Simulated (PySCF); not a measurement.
# Circular dichroism: `NC(=O)[C@@H]1CC[S@](=O)O1`, C$_{4}$H$_{7}$NO$_{3}$S

Geometry:
```csv
atom,x (Å),y (Å),z (Å)
N1,1.714,0.601,-0.854
C2,1.540,-0.159,0.235
O3,2.327,-1.004,0.607
C4,0.226,0.057,1.010
C5,-0.815,-0.988,0.586
C6,-1.424,-0.438,-0.688
S7,-1.408,1.418,-0.474
O8,-0.678,1.905,-1.637
O9,-0.362,1.322,0.806
H10,1.033,1.277,-1.182
H11,2.571,0.494,-1.372
H12,0.464,-0.027,2.076
H13,-1.575,-1.075,1.365
H14,-0.345,-1.960,0.443
H15,-0.826,-0.653,-1.572
H16,-2.449,-0.761,-0.848
```

Computed, not measured: PySCF 2.14.0, TDDFT CAM-B3LYP/def2-SVPD circular dichroism and optical rotation, one conformer, gas phase. Geometry: GFN2-xTB.

The molecule is flexible and this is one conformer; a measurement averages over conformers.

Question: What are the CIP labels of the stereocentres?

Answer: C4 S, S7 R.

Question: Which excitations and rotatory strengths does the calculation give?

Answer: Rotatory strengths R in 10⁻⁴⁰ esu² cm², velocity form and length form (origin at the centre of mass); f in length form.
```tsv
state	E (eV)	λ (nm)	f	R (velocity)	R (length)	main
1	5.55	223	0.006	+9.7	+8.3	HOMO→LUMO 0.50, HOMO→LUMO+3 0.16
2	5.74	216	0.011	+12.2	+12.1	HOMO−2→LUMO 0.20, HOMO→LUMO+3 0.15
3	6.53	190	0.012	-22.0	-17.6	HOMO→LUMO+2 0.34, HOMO−2→LUMO+2 0.14
4	6.93	179	0.006	+5.3	+5.0	HOMO−1→LUMO 0.30, HOMO→LUMO+1 0.22
5	7.07	175	0.024	-9.4	-9.6	HOMO→LUMO+1 0.34, HOMO→LUMO+2 0.13
6	7.26	171	0.045	+27.8	+28.8	HOMO−2→LUMO 0.28, HOMO−1→LUMO+3 0.23
7	7.43	167	0.015	+28.4	+27.5	HOMO→LUMO+4 0.34, HOMO−2→LUMO+1 0.16
8	7.57	164	0.007	-10.1	-7.8	HOMO−1→LUMO+4 0.23, HOMO−1→LUMO+3 0.12
9	7.62	163	0.005	+23.6	+20.9	HOMO−3→LUMO 0.21, HOMO−2→LUMO 0.14
10	7.65	162	0.068	-29.9	-28.0	HOMO−3→LUMO 0.23, HOMO−1→LUMO+3 0.21
11	7.75	160	0.020	+16.7	+17.5	HOMO−2→LUMO+3 0.18, HOMO→LUMO+2 0.12
12	7.82	159	0.010	-29.5	-29.1	HOMO→LUMO+5 0.18, HOMO→LUMO+3 0.17
13	7.90	157	0.092	+39.9	+39.7	HOMO→LUMO+4 0.17, HOMO−2→LUMO+4 0.13
14	8.09	153	0.024	-54.8	-58.8	HOMO−3→LUMO+2 0.14, HOMO−2→LUMO+3 0.12
15	8.12	153	0.005	+13.3	+12.5	HOMO−2→LUMO+1 0.28, HOMO−1→LUMO+2 0.14
16	8.16	152	0.021	+21.3	+19.8	HOMO−3→LUMO+2 0.27, HOMO−3→LUMO+1 0.14
```

Among the states computed, the strongest CD band (largest |R|) is state 14. The largest dissymmetry factor in size, g = 4R/(D+G), with D and G the electric and magnetic dipole strengths, is +0.045 for state 9 (velocity form, f = 0.006), among bands with |R| over 0.5. The mirror image has the same energies and oscillator strengths and all R with the opposite sign.

The PySCF run behind this (16 atoms in its input) took 2.7 min on one thread of Arm Neoverse V1, with a peak memory of 1.2 GiB. The host was shared with other jobs, which can slow a run.
